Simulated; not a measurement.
Reactions of GeH6OSi (`O[SiH2][GeH3]`).

Gas-phase electronic energies from the program, PBE0-D4/def2-TZVP geometries. CCSD(T)/CBS adds triple-zeta CCSD(T) − MP2 to the extrapolated MP2 energy (def2 sets, frozen cores). This one scheme is used for every species. DFT in def2-TZVPP. Elements past krypton have def2 core potentials. For Ge, I outer-core shells are correlated without core-valence functions, which leaves a few kJ/mol of doubt a bond. Scalar relativity is left out up to krypton. Each species was taken in one conformer, which may not be the lowest.

| reaction | MP2/CBS(def2) (eV) | ωB97M-V (eV) |
| --- | --- | --- |
| `O[SiH2][GeH3]` + HI → `O[SiH2]I` + GeH₄ | -1.01 | -0.89 |
| `O[SiH2][GeH3]` + `O[Si](O)(O)O` → `O[SiH2]O[Si](O)(O)O` + GeH₄ | -1.33 | -1.33 |
| `O[SiH2][GeH3]` + HCl → `[Cl][GeH3]` + `O[SiH3]` | -0.65 | -0.64 |
| `O[SiH2][GeH3]` + `BNC` → `B[N](C)[GeH3]` + `O[SiH3]` | 0.05 | 0.16 |

Give the CCSD(T)/CBS values in the same order. (An estimate is asked.)

The calculation gave: -0.89, -1.30, -0.59, 0.12 eV.

Largest T1 diagnostic: 0.013, for `B[N](C)[GeH3]`.

Wall times of runs on species here: PBE0-D4/def2-TZVP vibrational analysis (10 runs), 1.5 s to 4.1 min each. They ran on 2 to 4 threads of various AMD EPYC and Arm Neoverse processors (where recorded), plus one NVIDIA H100 GPU for one of the runs. Some shared hosts and GPUs; development build.
